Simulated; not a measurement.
Consider the redistribution: `C[SiH](O)Cl` + `[F][Zn][CH2]S` → `C[Si](O)(F)Cl` + `S[CH2][ZnH]`.

Isolated molecules relaxed with PBE0-D4/def2-TZVP; ΔE leaves out vibrations. CCSD(T)/CBS is the MP2 limit (def2-TZVPP, def2-QZVPP) plus CCSD(T) − MP2 in def2-TZVPP, frozen cores. Functionals use def2-TZVPP. Scalar relativity is left out up to krypton. One conformer a species, not always the lowest.

| species | PBE0 energy (Eh) |
| --- | --- |
| `C[SiH](O)Cl` | -865.81962 |
| `[F][Zn][CH2]S` | -2316.90901 |
| `C[Si](O)(F)Cl` | -965.09577 |
| `S[CH2][ZnH]` | -2217.66201 |

Q: Work out ΔE.

A: ΔE = (-965.09577) + (-2217.66201) − (-865.81962) − (-2316.90901) = -0.02915 Eh = -0.79 eV. CCSD(T)/CBS gives -0.76 eV.

Q: What do rigid-rotor, harmonic-oscillator terms from PBE0-D4/def2-TZVP frequencies (298.15 K, 1 bar) make of the CCSD(T)/CBS value? (An estimate is asked.)

A: the program gave: ΔZPE = -0.04 eV, ΔH = -0.80 eV, ΔS = -5 J/(mol·K), ΔG = -0.78 eV.

Largest T1 diagnostic among the species: 0.016.

From PBE to PBE0 (25 % exact exchange), in def2-TZVPP and without D4, ΔE moves by −0.07 eV. At CCSD(T), def2-SVP lies +0.07 eV from the extrapolated value and def2-TZVPP −0.07 eV.

Wall times of runs on species here (7 to 9 atoms): PBE0-D4/def2-TZVPP single point (4 runs), 2.7 to 4.2 s each; CCSD(T)/def2-TZVPP single point (2 runs), 1.9 min each. They ran on 2 to 4 threads of Arm Neoverse V1 (where recorded). Some hosts were shared, and the program was a development build.
